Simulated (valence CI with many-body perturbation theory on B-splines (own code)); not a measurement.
## Md69+: calculated level list

Computed by valence CI with perturbative core correlation (CI+MBPT): four valence electrons over a frozen Dirac-Fock core [Ar] 3d10, a basis of 11 s, 11 p, 9 d, 7 f, 5 g, 2 h, 1 i functions for each j, with the one-electron correlation potential Σ1, the two-electron term Σ2, the three-electron term Σ3, Breit, model QED; selected CI, second order for the rest (own B-spline code, finite nucleus).

No measured spectrum was set against this ion. As an estimate, large intervals hold to a few tenths of a per cent, small ones and those within an open d or f shell to about a per cent.

Levels 46 to 71 of 71, with energies above the lowest level, (4s^2 4p1/2^2) J=0. "Leading %" is the weight of the configuration and term that name the level; weights of strongly mixed levels are sums over their largest components and can fall short. In the jj column 3d3/2^4 stands for four electrons in 3d with j = 3/2. Lifetimes count E1, E2, E3, M1 and M2 decay at the calculated energies, and are blank where another channel may lead or the interval is too uncertain; long ones can be off by a factor of two.

```
No.  Configuration  Term  J  E (× 10³ cm⁻¹)  Leading %                    Leading jj  Lifetime      g
 46        4s4p²4d    ³D  3           11958         26   4s 4p1/2 4p3/2 4d3/2 (98 %)   80.4 fs  1.144
 47        4s4p²4d    ³P  1           11967         20   4s 4p1/2 4p3/2 4d3/2 (99 %)   78.3 fs  1.258
 48        4s4p²4d    ³D  2           11984         30   4s 4p1/2 4p3/2 4d3/2 (95 %)   62.8 fs  1.350
 49        4s4p²4d    ³D  1           11996         38   4s 4p1/2 4p3/2 4d3/2 (99 %)   80.5 fs  1.188
 50        4s4p²4d    ³G  3           11997         31   4s 4p1/2 4p3/2 4d3/2 (98 %)   82.3 fs  1.056
 51        4s4p²4d    ³D  1           12159         39   4s 4p1/2 4p3/2 4d3/2 (98 %)   41.0 fs  0.995
 52        4s4p²4d    ³F  2           12181         32   4s 4p1/2 4p3/2 4d3/2 (90 %)   41.4 fs  0.994
 53        4s4p²4d    ³P  0           12194         69   4s 4p1/2 4p3/2 4d3/2 (84 %)   46.2 fs       
 54        4s4p²4d    ⁵D  4           12481         46  4s 4p1/2 4p3/2 4d5/2 (100 %)   18.1 ps  1.381
 55        4s4p²4d    ³G  5           12612         63   4s 4p1/2 4p3/2 4d5/2 (99 %)   25.0 ps  1.261
 56        4s4p²4d    ³P  2           12619         35   4s 4p1/2 4p3/2 4d5/2 (98 %)    439 fs  1.369
 57        4s4p²4d    ³F  3           12687         41   4s 4p1/2 4p3/2 4d5/2 (98 %)    528 fs  1.283
 58         4s²4d²    ³F  2           12715         58           4s^2 4d3/2^2 (85 %)   36.9 fs  0.817
 59        4s4p²4d    ³D  3           12740         62   4s 4p1/2 4p3/2 4d5/2 (98 %)    352 fs  1.297
 60        4s4p²4d    ³P  1           12753         35   4s 4p1/2 4p3/2 4d5/2 (97 %)    592 fs  1.158
 61        4s4p²4d    ³F  4           12772         39   4s 4p1/2 4p3/2 4d5/2 (96 %)    497 fs  1.158
 62        4s4p²4d    ¹D  2           12789         34   4s 4p1/2 4p3/2 4d5/2 (89 %)    179 fs  1.074
 63        4s4p²4d    ³D  3           12827         42   4s 4p1/2 4p3/2 4d5/2 (98 %)    102 fs  1.235
 64         4s²4d²    ³P  0           12835         57           4s^2 4d3/2^2 (89 %)   33.9 fs       
 65        4s4p²4d    ³F  4           12850         57   4s 4p1/2 4p3/2 4d5/2 (94 %)    156 fs  1.172
 66        4s4p²4d    ³D  1           12864         38   4s 4p1/2 4p3/2 4d5/2 (96 %)    216 fs  0.928
 67        4s4p²4d    ³S  1           12939         29   4s 4p1/2 4p3/2 4d5/2 (97 %)    206 fs  1.328
 68        4s4p²4d    ³P  0           12944         50   4s 4p1/2 4p3/2 4d5/2 (94 %)    289 fs       
 69        4s4p²4d    ³D  2           12956         40   4s 4p1/2 4p3/2 4d5/2 (95 %)    123 fs  1.161
 70        4s4p²4d    ¹F  3           12970         45   4s 4p1/2 4p3/2 4d5/2 (95 %)    117 fs  1.063
 71        4s4p²4d    ³P  2           12992         43   4s 4p1/2 4p3/2 4d5/2 (96 %)   94.1 fs  1.180
```

Timing: the calculation behind this took 2.5 min (wall time) on one thread of Intel Xeon 6975P-C (Granite Rapids). The host was shared with other jobs.
